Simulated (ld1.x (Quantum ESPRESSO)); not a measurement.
# PBEsol TM dataset for potassium, scalar-relativistic all-electron reference.

- Element: K
- Generator: ld1.x (Quantum ESPRESSO) 7.5
- Type: norm-conserving Troullier–Martins (Kleinman–Bylander form)
- Functional: PBEsol
- Relativity: scalar-relativistic
- Frozen core: [Ar]
- Valence charge: 1
- Reference configuration: 4s1 4p0
- Partial waves: 4p (bound, empty): rc 3.60 bohr; 3d channel at 0.15 Ry: rc 3.35 bohr; 4s (bound): rc 4.20 bohr
- Local potential: the s channel
- Core correction: Bessel-smoothed model core, default radius (core density twice the valence density)

All-electron outer shells of the reference configuration (PBEsol, scalar-relativistic, ld1.x):

```json
{"shell": "3s", "level (eV)": "-35.27", "outermost node (bohr)": "0.48", "outermost maximum (bohr)": "1.08"}
{"shell": "3p", "level (eV)": "-18.80", "outermost node (bohr)": "0.45", "outermost maximum (bohr)": "1.15"}
{"shell": "4s", "level (eV)": "-2.30", "outermost node (bohr)": "1.59", "outermost maximum (bohr)": "4.23"}
{"shell": "4p", "level (eV)": "-0.79", "outermost node (bohr)": "1.88", "outermost maximum (bohr)": "5.71"}
```

Calculated quality:

```
Cutoffs needed           : 6 Ry and 6 Ry (the cutoffs (Ry, on a coarse ladder) from which the occupation-weighted sum of valence levels, in a spherical-Bessel basis at the reference potential, stays within 10 and 1 mRy of its value at 400 Ry)
Ghost test               : no extra level below or beside the all-electron valence levels (p, d, s, f tested) (spherical-Bessel basis up to 400 Ry, 20 bohr box)
Largest excitation error : -7.0 meV (all-electron minus pseudo) for 4s0 4p1, out of 2 test configurations
```

Generation and tests took about 0.91 s on one core of a shared server CPU.
